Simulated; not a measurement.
Mn I, configuration [Ne] 3s2 3p4 3d5 4s2 4f2 (not the ground configuration).

Calculated with a radial shooting solver on a logarithmic mesh with Libxc functionals: scalar-relativistic Kohn-Sham, revPBE, spin-unpolarised, spherical densities, point nucleus.

Energy parts (Ry):
total: -2306.88692
kinetic: 2332.53260
electron-nucleus: -5461.43143
Hartree: 923.62546
exchange-correlation: -101.61356

Orbitals (lengths in bohr, moments of r in powers of bohr; <r^-3> diverges for s and p1/2):
orbital	occ.	eigenvalue (Ry)	<r^-3>
1s	2	-475.3603	-
2s	2	-57.09684	-
2p	6	-48.76035	419.9
3s	2	-8.38725	-
3p	4	-6.04691	54.85
3d	5	-2.37975	5.237
4s	2	-1.33075	-
4p	0	-0.85062	5.800
4f	2	-0.04549	0.002398
5s	0	-0.28527	-

The highest occupied level is 4f at -0.619 eV. The configuration is held as typed, so some empty levels lie below it. The density falls to 0.001 e/bohr^3 at r = 3.93 bohr. Summed over all electrons, <r^2> = 273.4 bohr^2, which gives a Langevin (diamagnetic) susceptibility term of -217 x 10^-6 cm^3/mol.

Time and hardware: the run behind this took 0.13 s on one thread (processor not recorded).
